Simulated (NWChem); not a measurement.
System: AlH4SF; SMILES of its parts S.[AlH2][F]

NWChem input:

```
start job
memory heap 200 mb stack 900 mb global 1100 mb
geometry units angstroms noautoz
  Al    -0.684044    -0.968157     0.016336
  H     -1.544652    -0.927165     1.352475
  H     -1.320914    -0.909648    -1.439166
  F      0.836864    -1.661862     0.133814
  S      0.088489     1.516388     0.095936
  H      0.927085     1.431455     1.149816
  H      1.086302     1.446910    -0.809946
end
basis spherical
  * library 6-31g*
end
dft
  xc bhlyp
  iterations 150
end
tddft
  nroots 6
  notriplet
end
task tddft energy
```

All runs use the structure optimised with B3LYP/6-31G* (spherical d).

Vertical excitations in the gas phase.

Question: Give the results of this calculation. (BHandHLYP/6-31G* (spherical d), full TDDFT.) Quantities: lowest excitation, singlet (eV); oscillator strength of that lowest state; lowest state with f > 0.02, singlet (eV); oscillator strength of that bright state; orbital gap (eV).

Answer: The lowest excitation, singlet (eV) is 6.93. The oscillator strength of that lowest state comes out as 0.001. The lowest state with f > 0.02, singlet (eV) is 7.66, the oscillator strength of that bright state is 0.020 and the orbital gap (eV) comes out as 9.79.
